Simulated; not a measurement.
`N#[C][GaH2]` + `[CH3][Al]([Cl])[O][SiH3]` → `[SiH3][O][Al]([Cl])[GaH2]` + `CC#N`  (formal exchange of groups at a Ga–C bond)

Program: an electronic-structure code. Geometries: PBE0-D4/def2-TZVP. ΔE: electronic, gas phase. CCSD(T)/CBS adds triple-zeta CCSD(T) − MP2 to the extrapolated MP2 energy (def2 sets, frozen cores). This one scheme is used for every species. DFT in def2-TZVPP. B3LYP here is the variant with VWN-RPA as its local correlation; programs differ in this. For Ga outer-core shells are correlated without core-valence functions, which leaves a few kJ/mol of doubt a bond. Scalar relativity is left out up to krypton. Each species was taken in one conformer, which may not be the lowest.

CCSD(T)/CBS gives +37.7 kJ/mol.

Task: Another level gave +27.3 kJ/mol. Which?
A. PBE0-D4/def2-TZVPP
B. RPA@PBE/def2-TZVPP
C. B3LYP-D4/def2-TZVPP
D. r2SCANh/def2-TZVPP

Result: C. B3LYP-D4 27.3, PBE0-D4 19.7, r2SCANh 31.3, RPA@PBE/def2-TZVPP 40.1 kJ/mol.

Largest T1 diagnostic among the species: 0.014.

Leaving LDA and LC-ωPBE aside and taking each functional with its dispersion term where it has one, the values, not all of them listed here, spread over 23.0 kJ/mol, from PBE-D4 to ωB97M-V. LDA lies −4.5 kJ/mol from PBE without D4. At CCSD(T), def2-SVP lies −5.1 kJ/mol from the extrapolated value and def2-TZVPP +1.9 kJ/mol.

CCSD(T)/CBS has its own doubt, a few kJ/mol and more with outer-core shells, so smaller differences from it don't rank the levels.

Wall times of runs on species here (5 to 11 atoms): LC-wPBE/def2-TZVPP single point (3 runs), 0.6 to 2.5 s each; CCSD(T)/def2-SVP single point (4 runs), 0.4 to 4.7 s each; wB97M-V/def2-TZVPP single point (4 runs), 1.4 to 13 s each; PBE0-D4/def2-TZVP vibrational analysis (4 runs), 12 s to 3.7 min each. They ran on 4 threads of various Arm Neoverse and Intel Xeon processors (where recorded). Some hosts were shared, and the program was a development build.
